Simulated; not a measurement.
Task: All-electron atom: At5+ in [Hg] (the NIST ground configuration). All-electron calculation, scalar-relativistic Kohn-Sham, r2SCAN, spin-polarised, spherical densities, finite nucleus; meta-GGA in the generalised Kohn-Sham scheme; Fermi nuclear charge, rms radius 5.5391 fm. Program: a radial shooting solver on a logarithmic mesh with Libxc functionals. Some entries of the table are withheld. Estimate them.

orbital,occ.,eigenvalue (Ry),<r^2> (bohr^2)
1s,2,(1),0.0003253
2s,2,-1285.279,0.004909
2p,6,-1093.873,(2)
3s,2,-317.6155,0.03146
3p,6,(3),0.03291
3d,10,-209.8217,0.02733
4s,2,-78.47219,0.1487
4p,6,-60.54137,0.1709
4d,10,-40.44870,0.1901
4f,14,-18.50827,0.2070
5s,2,-17.97546,(4)
5p,6,-12.80574,0.8989
5d,10,(5),(6)
6s,2,-5.07005,3.479
6p,0,-3.78586,4.785
5f,0,-2.27429,4.538

Result: 
(1) 1s eigenvalue (Ry): -7057.927
(2) 2p <r^2> (bohr^2): 0.004237
(3) 3p eigenvalue (Ry): -263.0895
(4) 5s <r^2> (bohr^2): 0.6992
(5) 5d eigenvalue (Ry): -6.95942
(6) 5d <r^2> (bohr^2): 1.382

Timing: the calculation behind this needed 0.27 s on one thread (processor not recorded).
